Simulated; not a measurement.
Molecule: AlH (charge 0, triplet). 
Structure (B3LYP-D3(BJ)/def2-TZVP minimum search):
```
Al
H 1 1.6062
```
Charge 0, spin multiplicity 3.

Property: vertical singlet-triplet gap (E(singlet) - E(triplet); the singlet is one closed-shell determinant, which may describe it poorly; each state is the SCF solution reached for its spin; for the singlet the Hartree-Fock reference is unstable and T1 is 0.014), in kJ/mol. Frozen core in correlated methods unless marked; unrestricted references for open shells; no spin-orbit coupling. No relativistic terms. CBS marks a two-point X^-3 extrapolation of the correlation energy; Hartree-Fock from the larger set.

CCSD(T)/CBS(aug-cc-pV(T+d)Z,aug-cc-pV(Q+d)Z) gives -180.6 kJ/mol.

Another calculation gave -184.6 kJ/mol. Which level was it?
A. PBE0/def2-TZVPD
B. wB97X-V/def2-TZVPD
C. r2SCAN/def2-TZVPD
D. SVWN5/def2-TZVPD

B, wB97X-V/def2-TZVPD. The others give -171.7 (SVWN5), -159.1 (PBE0), -142.0 (r2SCAN) kJ/mol.
